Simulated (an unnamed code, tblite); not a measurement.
Forces on nido-2,3-C2B4H8 (SiH3 for H, site c on C) (C2H10B4Si) at its PBE-D4/def2-SVP geometry. Charge 0, multiplicity 1.

The xTB rows come from tblite. Another isomer (singlet) lies 0.04 eV lower at PBE0-D4/def2-TZVP; other spin states weren't run for this one.

GFN1-xTB (tblite), largest force 1.68 eV/Å:

```xyz
17
positions Å, forces eV/Å
B    -1.550   -0.969    0.641   -0.103   -0.711    0.772
B     0.016    0.294   -1.254    0.549    0.154   -0.763
B    -1.682   -0.190   -0.968   -0.928    0.190   -0.738
B    -0.798    0.622    0.300   -0.743    1.450    0.410
C    -0.069   -0.803    0.999   -0.535   -0.364    0.590
C     0.757   -0.134    0.028    0.838    0.293   -0.143
Si    2.476    0.533    0.444    0.525    0.042    0.175
H     0.286   -0.884    2.040   -0.127    0.022   -0.556
H    -2.471   -1.260    1.365    0.565    0.134   -0.342
H     0.394    1.045   -2.120   -0.131   -0.399    0.493
H    -2.674    0.123   -1.578    0.498   -0.160    0.319
H    -1.005    1.678    0.841    0.187   -0.659   -0.267
H     2.704    1.852   -0.237   -0.097   -0.718    0.378
H     3.500   -0.456   -0.045   -0.526    0.558    0.263
H     2.628    0.689    1.935   -0.040   -0.056   -0.831
H    -1.775   -1.485   -0.569    0.002    0.083    0.206
H    -0.736   -0.655   -1.822    0.065    0.141    0.034
```

GFN2-xTB (tblite), largest force 0.94 eV/Å:

```
B -0.259 -0.400 0.136
B 0.077 0.001 -0.470
B -0.502 -0.229 -0.587
B -0.564 0.756 0.005
C -0.210 0.357 0.362
C 0.009 0.177 -0.015
Si 0.238 0.049 0.187
H 0.040 -0.056 -0.623
H 0.727 0.114 -0.276
H -0.007 -0.475 0.642
H 0.559 -0.120 0.384
H 0.313 -0.698 -0.218
H -0.080 -0.528 0.303
H -0.389 0.338 0.175
H -0.028 -0.039 -0.579
H -0.019 0.334 0.369
H 0.093 0.418 0.205
```

PBE-D4/def2-TZVP (unnamed code), largest force 0.36 eV/Å:

```
B -0.064 -0.028 0.044
B 0.009 0.057 -0.069
B -0.057 -0.023 -0.064
B -0.106 0.169 0.025
C 0.012 0.018 0.106
C -0.017 0.011 -0.015
Si -0.023 -0.019 0.021
H -0.092 0.054 -0.302
H 0.261 0.095 -0.212
H -0.113 -0.209 0.252
H 0.292 -0.092 0.180
H 0.051 -0.309 -0.167
H -0.035 -0.148 0.072
H -0.121 0.108 0.051
H -0.021 -0.015 -0.164
H 0.026 0.172 0.111
H 0.000 0.159 0.131
```

Wall times with 17 atoms in the input: PBE-D4/def2-TZVP single point in the unnamed code, 5 s on 4 threads, on Arm Neoverse V1. Each time covers all that its run computed. The hosts were shared, so the times are rough. The unnamed code was a development build.
